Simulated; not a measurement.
Reactions of `[CH3][SnH2][GaH2]`.

Program: an electronic-structure code. Geometries: PBE0-D4/def2-TZVP. ΔE: electronic, gas phase. CCSD(T)/CBS is the MP2 limit (def2-TZVPP, def2-QZVPP) plus CCSD(T) − MP2 in def2-TZVPP, frozen cores. This one scheme is used for every species. DFT in def2-TZVPP. B3LYP here is the variant with VWN-RPA as its local correlation; programs differ in this. def2 core potentials past Kr. For Ga, Ge, I, Sn outer-core shells are correlated without core-valence functions, which leaves a few kJ/mol of doubt a bond. Scalar relativity is left out up to krypton. One conformer a species, not always the lowest.

```tsv
reaction	B3LYP-D4 (kJ/mol)	CCSD(T)/CBS(def2) (kJ/mol)
`[CH3][SnH2][GaH2]` + `CCN` → `CC[NH][GaH2]` + `[CH3][SnH3]`	-5	-7
`[CH3][SnH2][GaH2]` + `[CH3][AlH2]` → `[CH3][SnH2][CH2][AlH2]` + `[GaH3]`	62	53
`[CH3][SnH2][GaH2]` + HCl → `[Cl][GaH2]` + `[CH3][SnH3]`	-78	-74
`[CH3][SnH2][GaH2]` + `[F][ZnH]` → `[F][Zn][GaH2]` + `[CH3][SnH3]`	-2	-1
`[CH3][SnH2][GaH2]` + `NB1CS1` → `[GaH2][NH]B1CS1` + `[CH3][SnH3]`	0	-4
`[CH3][SnH2][GaH2]` + `PP` → `P[PH][GaH2]` + `[CH3][SnH3]`	8	0
`[CH3][SnH2][GaH2]` + `[OH][GeH2][I]` → `C[O][GeH2][I]` + `[GaH2][SnH3]`	80	90
`[CH3][SnH2][GaH2]` + `CBN` → `CBNC` + `[GaH2][SnH3]`	51	59
`[CH3][SnH2][GaH2]` + CH₃SH → `C[S][SnH2][CH3]` + `[GaH3]`	-4	-6
`[CH3][SnH2][GaH2]` + `F[SiH2]N[SiH3]` → `F[SiH2][N]([SiH3])[GaH2]` + `[CH3][SnH3]`	-8	-13
```

Largest T1 diagnostic: 0.018, for `[F][ZnH]`.

Wall times of runs on species here (2 to 13 atoms): PBE0-D4/def2-TZVPP single point (24 runs), 0.2 to 13 s each on 2 to 4 threads, plus one NVIDIA H100 GPU for one of the runs; PBE0-D4/def2-TZVP vibrational analysis (22 runs), 1.5 s to 6.6 min each on 2 to 4 threads, plus one NVIDIA H100 GPU for 2 of the runs. They ran on various AMD EPYC, Arm Neoverse and Intel Xeon processors (where recorded). Some hosts and some GPUs were shared, and the program was a development build.
